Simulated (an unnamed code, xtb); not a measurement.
**Isomers of C5H8OSi in order of energy**

4 gas-phase structures of C5H8OSi, from a drawn sample of its isomers (lower ones may exist). Each was relaxed with GFN2-xTB:

A. `C#C[Si@@H]1CCCO1`, a singlet
B. `C#C/C=C\CO[SiH3]`, a singlet
C. `C=C1C=C(C)[SiH2]O1`, a singlet
D. `C[SiH2]c1ccco1`, a singlet

Q: Which do you expect lowest at r2SCAN-D4/def2-SVP, and how would the others follow?

A: Calculated order at r2SCAN-D4/def2-SVP: C (0.000), D (0.364), A (0.829), B (2.438) eV.

Energies above the lowest of each column, in eV; the last columns are at B3LYP-D3(BJ)/def2-SVP geometries and were run for some of them only (a dash: not run or not comparable):

```
structure  GFN2-xTB  HF/STO-3G  r2SCAN-D4/def2-SVP  B3LYP-D3(BJ)/def2-SVP  CCSD(T)/def2-SVP + ΔMP2/def2-TZVPP
        C     0.000      0.591               0.000                  0.000                               0.000
        D     0.849      0.000               0.364                  0.500                               0.662
        A     1.173      0.452               0.829                  0.820                               0.497
        B     1.545      3.510               2.438                      –                                   –
```

CCSD(T)/def2-SVP + ΔMP2/def2-TZVPP puts C lowest of those it was run on; HF/STO-3G picks D. CCSD(T)/def2-SVP + ΔMP2/def2-TZVPP orders those it was run on as C (0.000), A (0.497), D (0.662) eV. Flexible structures stand in one conformer each, not always the lowest. Frequencies (GFN2-xTB) were run for A, C, D alone. The ΔMP2 step shifts differences by up to 0.276 eV, which makes them less sure. ΔMP2 is the change of the MP2 energy from the smaller to the larger basis.

Over these structures GFN2-xTB departs from r2SCAN-D4/def2-SVP by 0.438 eV on average once a common shift is removed. The r2SCAN-D4/def2-SVP energy: about 0.59 s on a shared host (unnamed code, xtb 6.7.1).
